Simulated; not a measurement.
(CuOtBu)3 ring (C12H27Cu3O3). Charge 0, multiplicity 3. Geometry PBE-D4/def2-SVP, that of the neutral singlet; atoms count from 1.

```xyz
45

Cu   -1.011   -0.076    1.040
O    -2.104   -0.519   -0.466
C    -2.586   -1.858   -0.659
C    -3.523   -2.178    0.513
C    -3.343   -1.876   -1.994
C    -1.410   -2.845   -0.695
Cu   -0.544    0.110   -1.379
O     1.204    0.838   -1.640
C     1.394    2.044   -2.400
C     1.086    1.711   -3.865
C     0.451    3.143   -1.886
C     2.859    2.464   -2.221
Cu    1.121    0.900    0.270
O     0.419    0.713    2.037
C     1.120   -0.028    3.048
C     0.226   -0.047    4.295
C     2.438    0.709    3.322
C     1.393   -1.458    2.559
H    -2.958   -2.116    1.468
H    -4.348   -1.439    0.557
H    -3.960   -3.193    0.430
H    -3.768   -2.877   -2.213
H    -4.167   -1.136   -1.977
H    -2.652   -1.602   -2.819
H    -0.718   -2.579   -1.523
H    -1.746   -3.892   -0.846
H    -0.838   -2.796    0.256
H     1.742    0.890   -4.217
H     1.228    2.589   -4.527
H     0.032    1.370   -3.957
H     0.657    3.349   -0.813
H    -0.605    2.811   -1.975
H     0.567    4.092   -2.450
H     3.097    3.385   -2.792
H     3.533    1.653   -2.560
H     3.064    2.655   -1.147
H     0.701   -0.593    5.134
H    -0.738   -0.542    4.055
H     0.006    0.988    4.623
H     2.234    1.753    3.632
H     3.032    0.213    4.116
H     3.049    0.739    2.394
H     0.432   -1.972    2.342
H     1.988   -1.435    1.621
H     1.946   -2.060    3.310
```

Single mean-field runs in def2-TZVP are fitted with def2-universal-jkfit. At PBE0-D4/def2-TZVP a singlet of charge 0 lies 3.35 eV below the triplet at the same geometry.

(1) Estimate the Mulliken populations of the heavy atoms from the PBE0/def2-TZVP orbitals of the program.

(2) Where does the spin sit?

(3) And the Mayer bond orders between heavy atoms (over 0.3)?

Results:

(1) 
```tsv
atom	charge (e)	spin (α − β)	d electrons
Cu1	0.26	0.19	9.75
O2	-0.52	0.05	–
C3	0.30	0.00	–
C4	-0.35	0.00	–
C5	-0.36	0.00	–
C6	-0.35	-0.01	–
Cu7	0.21	0.21	9.73
O8	-0.46	0.08	–
C9	0.33	0.00	–
C10	-0.36	-0.01	–
C11	-0.32	-0.03	–
C12	-0.35	-0.02	–
Cu13	-0.04	1.36	9.44
O14	-0.47	0.09	–
C15	0.33	0.00	–
C16	-0.34	-0.01	–
C17	-0.35	-0.01	–
C18	-0.34	-0.02	–
```
Mulliken values depend strongly on the basis.

(2) Summed by element: Cu 1.77, O 0.21, C -0.11, H 0.13, of 2 unpaired in all. Largest on single atoms: Cu13 1.36, Cu7 0.21, Cu1 0.19.

(3) Cu1–O2 0.53 (1.91 Å); Cu1–Cu13 0.42 (2.47 Å); Cu1–O14 0.52 (1.91 Å); O2–Cu7 0.53 (1.91 Å); Cu7–O8 0.52 (1.91 Å); Cu7–Cu13 0.44 (2.47 Å); O8–Cu13 0.45 (1.91 Å); Cu13–O14 0.45 (1.91 Å); O2–C3 0.76 (1.44 Å); C3–C4 0.98 (1.53 Å); C3–C5 0.98 (1.53 Å); C3–C6 1.00 (1.54 Å); O8–C9 0.75 (1.44 Å); C9–C10 0.98 (1.53 Å); C9–C11 0.99 (1.54 Å); C9–C12 0.99 (1.53 Å); O14–C15 0.77 (1.44 Å); C15–C16 0.99 (1.53 Å); C15–C17 0.99 (1.53 Å); C15–C18 0.99 (1.54 Å).
